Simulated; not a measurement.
The numbers below are computed, except where a source is named.
Exchange energies: the exact (Fock) value of the Kohn-Sham orbitals and density-functional approximations, in hartree. Species: Lr2+ [Rn] 5f14 7s1; Be2+ [He]. Code: a radial shooting solver on a logarithmic mesh with Libxc functionals. Model: non-relativistic Kohn-Sham, PBE, spin-polarised, spherical densities, point nucleus. Every spin shell is full or empty, so the densities are truly spherical. Functionals are evaluated on that one density, not self-consistently.

functional      Lr2+      Be2+
exact       -519.490  -2.26464
LDA          -502.05   -1.9476
B86b         -519.53   -2.2505
G96          -522.12   -2.2642
EV93         -516.68   -2.3633
APBE         -520.65   -2.2646
TPSS         -517.10   -2.2702
revTPSS      -515.04   -2.2694
SCAN         -519.54   -2.2705
r2SCAN       -518.36   -2.2705
MVS          -519.73   -2.2711

Time and hardware: of two timed runs behind this, the shorter took 0.11 s of wall time and the longer 0.52 s, on one thread (processor not recorded).
